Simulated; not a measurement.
Problem. The mean radii <r> (bohr) of the occupied orbitals of an atom or ion are listed with their occupations. All-electron calculation, scalar-relativistic Kohn-Sham, PBE, spin-polarised, spherical densities, point nucleus. Program: a radial shooting solver on a logarithmic mesh with Libxc functionals.

| orbital | occ. | <r> |
|---|---|---|
| 1s down | 1 | 0.01386 |
| 1s up | 1 | 0.01386 |
| 2s up | 1 | 0.05821 |
| 2s down | 1 | 0.05821 |
| 2p up | 3 | 0.05413 |
| 2p down | 3 | 0.05413 |
| 3s up | 1 | 0.1502 |
| 3s down | 1 | 0.1502 |
| 3p up | 3 | 0.1543 |
| 3p down | 3 | 0.1543 |
| 3d up | 5 | 0.1403 |
| 3d down | 5 | 0.1403 |
| 4s up | 1 | 0.3258 |
| 4s down | 1 | 0.3258 |
| 4p up | 3 | 0.3506 |
| 4p down | 3 | 0.3506 |
| 4d up | 5 | 0.3642 |
| 4d down | 5 | 0.3642 |
| 4f up | 7 | 0.3623 |
| 4f down | 7 | 0.3622 |
| 5s up | 1 | 0.6821 |
| 5s down | 1 | 0.6815 |
| 5p up | 3 | 0.7685 |
| 5p down | 3 | 0.7675 |
| 5d up | 5 | 0.9075 |
| 5d down | 5 | 0.9058 |
| 6s up | 1 | 1.509 |
| 6s down | 1 | 1.508 |
| 6p up | 3 | 1.848 |
| 6p down | 3 | 1.850 |
| 5f up | 2 | 1.538 |
| 6d up | 1 | 2.778 |

Name the element and its charge. Open shells, if any, are filled with parallel spins first.

Solution. Z = 91, protactinium, charge +2: Pa2+ in [Rn] 5f2 6d1. The 1s radius gives Z: for a bare nucleus <r> = (2 gamma + 1)/(2Z) with gamma = sqrt(1 - (Z/c)^2), 0.01371 bohr for Z = 91, and screening makes it slightly larger (0.01386 here). The occupations add up to 89, and the charge is Z minus that.

Time and hardware: the run behind this needed 0.49 s of wall time on one thread (processor not recorded).
